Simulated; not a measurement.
Program: an electronic-structure code. Geometries: PBE0-D4/def2-TZVP. ΔE: electronic, gas phase. CCSD(T)/CBS adds triple-zeta CCSD(T) − MP2 to the extrapolated MP2 energy (def2 sets, frozen cores). This one scheme is used for every species. Functionals use def2-TZVPP. HSE06 is defined as in plane-wave codes. Scalar relativity is left out up to krypton. One conformer a species, not always the lowest.

Consider the ligand exchange at a Zn–N bond: `[SiH3][N]([SiH3])[Zn][Cl]` + CH₃OH → `C[O][Zn][Cl]` + `[SiH3]N[SiH3]`.

`[SiH3][N]([SiH3])[Zn][Cl]`:

```xyz
11

Si   -0.109   -0.063   -1.638
N     0.160   -0.090    0.066
Si   -0.894    0.644    1.219
Zn    1.643   -0.952    0.686
Cl    3.338   -1.937    1.395
H     1.026   -0.765   -2.302
H    -0.179    1.330   -2.162
H    -1.375   -0.752   -2.012
H    -0.314    0.441    2.577
H    -1.042    2.105    0.978
H    -2.255    0.040    1.192
```

CH₃OH:

Z-matrix (Å, degrees):
```
C
O 1 1.409
H 1 1.097 2 112.4
H 1 1.090 2 107.0 3 -118.5
H 1 1.097 2 112.4 3 123.0
H 2 0.959 1 108.5 3 -61.6
```

`C[O][Zn][Cl]`:

```xyz
7

C    -0.497    0.611    0.788
O    -0.345    0.385   -0.588
Zn    0.675   -0.840   -1.342
Cl    1.828   -2.231   -2.379
H    -1.198    1.441    0.924
H    -0.907   -0.258    1.318
H     0.445    0.892    1.278
```

`[SiH3]N[SiH3]`:

Z-matrix (Å, degrees):
```
Si
N 1 1.726
H 1 1.490 2 112.6
H 1 1.484 2 107.4 3 119.9
H 1 1.489 2 110.9 3 -120.0
Si 2 1.726 1 128.9 3 -109.8
H 2 1.011 1 115.5 3 66.2
H 6 1.490 2 112.6 1 109.8
H 6 1.484 2 107.4 1 -10.1
H 6 1.488 2 110.9 1 -130.1
```

Q: Is it downhill or uphill in electronic energy at CCSD(T)/CBS, and by how much? (Estimate.)

A: Computed: Uphill: ΔE = +14.4 kJ/mol.

Q: What do these levels give: PBE-D4, revPBE-D4, PBE0-D4, r2SCANh-D4, r2SCAN0-D4, HSE06-D4, ωB97M-V, BLYP, BHLYP, RPA@PBE/def2-TZVPP, MP2/def2-SVP, SCS-MP2/def2-QZVPP? (Estimate.)

A: The calculation gave: PBE-D4 10.8, revPBE-D4 11.7, PBE0-D4 14.8, r2SCANh-D4 12.4, r2SCAN0-D4 14.2, HSE06-D4 15.0, ωB97M-V 12.1, BLYP -3.4, BHLYP 4.4, RPA@PBE/def2-TZVPP 16.6, MP2/def2-SVP 18.6, SCS-MP2/def2-QZVPP 13.1 kJ/mol.

Largest T1 diagnostic among the species: 0.015.

At CCSD(T), def2-SVP lies +3.3 kJ/mol from the extrapolated value and def2-TZVPP +2.5 kJ/mol. In def2-TZVPP, CCSD(T) changes the Hartree–Fock value by +12.5 kJ/mol (the triples alone add +2.3 kJ/mol) and MP2 by +14.5 kJ/mol.

Wall-clock times of runs on species here (6 to 11 atoms): revPBE-D4/def2-TZVPP single point (4 runs), 1.1 to 3.1 s each; PBE-D4/def2-TZVPP single point (4 runs), 1.4 to 3.6 s each; r2SCAN0-D4/def2-TZVPP single point (4 runs), 2.4 to 8.5 s each; wB97M-V/def2-TZVPP single point (4 runs), 5 to 14 s each; PBE0-D4/def2-TZVP relaxation (4 runs), 6 to 63 s each; PBE0-D4/def2-TZVP vibrational analysis (4 runs), 29 s to 3.1 min each. They ran on 2 to 4 threads of AMD EPYC 7R43 or Intel Xeon Platinum 8375C (where recorded). Some hosts were shared, so the times are rough. The program was a development build.
